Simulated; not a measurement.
Consider the formal exchange of groups at the Si–C bond: `CC[Si](F)(F)Cl` + `C=CCl` → `C=C[Si](F)(F)Cl` + `CCCl`.

Gas-phase electronic energies from the program, PBE0-D4/def2-TZVP geometries. CCSD(T)/CBS adds triple-zeta CCSD(T) − MP2 to the extrapolated MP2 energy (def2 sets, frozen cores). This one scheme is used for every species. Functionals use def2-TZVPP. Each species was taken in one conformer, which may not be the lowest.

| level | ΔE (kcal/mol) | difference from CCSD(T)/CBS |
| --- | --- | --- |
| LDA (SPW92) | 2.2 | 3.1 |
| revPBE-D4 | 0.8 | 1.7 |
| BLYP-D4 | 0.1 | 1.0 |
| B97M-V | 0.2 | 1.1 |
| r2SCANh-D4 | 0.4 | 1.3 |
| PBE-QIDH | -0.2 | 0.7 |
| r2SCAN | 0.5 | 1.4 |
| PBE0 | 0.4 | 1.3 |
| r2SCANh | 0.4 | 1.3 |
| MP2/def2-SVP | 0.0 | 0.9 |
| CCSD/def2-SVP | -0.6 | 0.3 |
| HF/def2-TZVPP | -3.1 | -2.2 |
| MP2/def2-TZVPP | -0.2 | 0.7 |
| CCSD/def2-TZVPP | -0.9 | 0.0 |
| HF/def2-QZVPP | -3.2 | -2.3 |
| CCSD/CBS(def2) | -1.1 | -0.2 |
| CCSD(T)/CBS | -0.9 | 0 |

Largest T1 diagnostic among the species: 0.011.

Leaving LDA and LC-ωPBE aside and taking each functional with its dispersion term where it has one, the values, not all of them listed here, spread over 2.3 kcal/mol, from BHLYP-D4 to PBE-D4. LDA lies +1.1 kcal/mol from PBE without D4. From BLYP to BHLYP (50 % exact exchange), in def2-TZVPP and without D4, ΔE moves by −1.2 kcal/mol.

CCSD(T)/CBS has its own doubt, a few kJ/mol and more with outer-core shells, so smaller differences from it don't rank the levels.

Wall times of runs on species here (6 to 11 atoms): LC-wPBE/def2-TZVPP single point (2 runs), 0.55 to 1.9 s each; PBE0-D4/def2-TZVPP single point (4 runs), 0.6 to 4.3 s each; MP2/def2-QZVPP single point (3 runs), 12 to 32 s each; PBE0-D4/def2-TZVP vibrational analysis (4 runs), 15 s to 3.8 min each. They ran on 2 to 4 threads of Arm Neoverse V1 or Intel Xeon Platinum 8488C (where recorded). Some hosts were shared, and the program was a development build.
